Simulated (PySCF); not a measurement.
Isomers of C7H4F2O, mass 142.023 u with the commonest isotopes. The calculation used CAM-B3LYP/def2-SVPD in PySCF (dipole) on a GFN2-xTB geometry, gas phase. One conformer each, none proved a minimum here; rigid rotors.

Question: Order these by radius of gyration √(Σ m r²/M), smallest first.
A. `[CH:1]#[C:2][C:3]#[C:4]/[CH:5]=[CH:6]\[O:7][CH:8]([F:9])[F:10]` with C5–C6–O7–C8 -3°, C6–O7–C8–F9 -165°
B. `[CH:1]#[C:2][C@H:3]([c:4]1[cH:5][c:6]1=[O:7])[CH:8]([F:9])[F:10]` with C2–C3–C4–C5 -123°, C2–C3–C8–F9 69°
C. `C=C1C(F)=CC(C=C1F)=O`
D. `C1(C(F)=C(C(=O)C=C1)F)=C`
E. `[O:1]=[C:2]([F:3])[c:4]1[cH:5][cH:6][cH:7][c:8]([F:9])[cH:10]1` with O1–C2–C4–C5 0°

Answer: D (2.097 Å), C (2.153 Å), B (2.244 Å), E (2.273 Å), A (2.451 Å).

Question: Order these by rotational constant C, largest first.
A. `[CH:1]#[C:2][C@H:3]([c:4]1[cH:5][c:6]1=[O:7])[CH:8]([F:9])[F:10]` with C2–C3–C4–C5 -123°, C2–C3–C8–F9 69°
B. `C=C1C=CC(=O)C(F)=C1F`
C. `[CH:1]#[C:2][C:3]#[C:4]/[CH:5]=[CH:6]\[O:7][CH:8]([F:9])[F:10]` with C5–C6–O7–C8 -3°, C6–O7–C8–F9 -165°
D. `[O:1]=[C:2]([F:3])[c:4]1[cH:5][cH:6][cH:7][c:8]([F:9])[cH:10]1` with O1–C2–C4–C5 0°

Answer: B (809.3 MHz), A (761.0 MHz), D (688.8 MHz), C (612.0 MHz).

Question: Order these by out-of-plane moment Σ m c² = (Ia + Ib − Ic)/2, largest first.
A. `C=C1C=CC(=O)C(F)=C1F`
B. `[CH:1]#[C:2][C@H:3]([c:4]1[cH:5][c:6]1=[O:7])[CH:8]([F:9])[F:10]` with C2–C3–C4–C5 -123°, C2–C3–C8–F9 69°
C. `[CH:1]#[C:2][C:3]#[C:4]/[CH:5]=[CH:6]\[O:7][CH:8]([F:9])[F:10]` with C5–C6–O7–C8 -3°, C6–O7–C8–F9 -165°

Answer: B (51.36 u·Å²), C (27.04 u·Å²), A (0.00 u·Å²).

```tsv
SMILES	point group	Ia (u·Å²)	Ib (u·Å²)	Ic (u·Å²)	κ	μa (D)	μb (D)	μc (D)
C=C1C=CC(=O)C(F)=C1F	Cs	247.29	377.20	624.49	-0.14	4.97	2.86	0.00
C#C[C@H](c1cc1=O)C(F)F	C1	289.29	477.51	664.07	-0.40	3.98	0.74	0.44
C=C1C(F)=CC(=O)C=C1F	C2v	296.36	361.93	658.29	0.34	3.81	0.00	0.00
C#CC#C/C=C\OC(F)F	C1	240.51	639.41	825.84	-0.76	0.90	2.07	0.96
O=C(F)c1cccc(F)c1	Cs	193.54	540.14	733.68	-0.74	2.87	1.66	0.00
```

Run times: 5 timed runs behind this (TDDFT CAM-B3LYP/def2-SVPD; inputs of 14 atoms) took 53 s to 2.8 min of wall time each (median 77 s), on one thread of Arm Neoverse V2 or Intel Xeon Platinum 8375C (where recorded). Some hosts were shared with other jobs.
